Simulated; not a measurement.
Reactions of CH₃ClGaI (`[CH3][Ga]([Cl])[I]`).

Computed with an electronic-structure code on PBE0-D4/def2-TZVP structures; ΔE is electronic, products minus reactants. CBS: MP2 limit from def2 TZ/QZ plus the TZ coupled-cluster correction, frozen cores. This one scheme is used for every species. Functionals use def2-TZVPP. Elements past krypton have def2 core potentials. For Br, Ga, I outer-core shells are correlated without core-valence functions, which leaves a few kJ/mol of doubt a bond. Scalar relativity is left out up to krypton. Each species was taken in one conformer, which may not be the lowest.

```
                                                                           reaction  CCSD(T)/CBS(def2) (kcal/mol)
                 `[CH3][Ga]([Cl])[I]` + `CC(C)F` → `C[CH](C)[Ga]([CH3])[Cl]` + `FI`                          59.8
`[CH3][Ga]([Cl])[I]` + `CO[SiH2]C[SiH3]` → `C[O][Ga]([CH3])[Cl]` + `[SiH3]C[SiH2]I`                          19.3
                 `[CH3][Ga]([Cl])[I]` + `FC(F)Br` → `[CH3][GaH][Cl]` + `FC(F)(Br)I`                          50.8
                `[CH3][Ga]([Cl])[I]` + `CNB(C)Cl` → `[Cl][Ga]([Cl])[I]` + `CNB(C)C`                             ?
                `[CH3][Ga]([Cl])[I]` + `C=C(F)F` → `[CH3][Ga]([F])[I]` + `C=C(F)Cl`                           7.9
                       `[CH3][Ga]([Cl])[I]` + ethane → `C[CH2][Ga]([CH3])[Cl]` + HI                             ?
```

Fill in the missing values. (Best estimate.)

The calculation gave: `[CH3][Ga]([Cl])[I]` + `CNB(C)Cl` → `[Cl][Ga]([Cl])[I]` + `CNB(C)C`: -1.1 kcal/mol; `[CH3][Ga]([Cl])[I]` + ethane → `C[CH2][Ga]([CH3])[Cl]` + HI: +35.7 kcal/mol.

Largest T1 diagnostic: 0.013, for `C[O][Ga]([CH3])[Cl]`.

Wall times of runs on species here (2 to 16 atoms): PBE0-D4/def2-TZVPP single point (19 runs), 0.35 to 15 s each on 2 to 4 threads, plus one NVIDIA H100 GPU for 3 of the runs; PBE0-D4/def2-TZVP vibrational analysis (17 runs), 3.6 s to 4.1 min each on 2 to 4 threads, plus one NVIDIA H100 GPU for 2 of the runs. They ran on various AMD EPYC, Arm Neoverse and Intel Xeon processors (where recorded). Some hosts and some GPUs were shared, and the program was a development build.
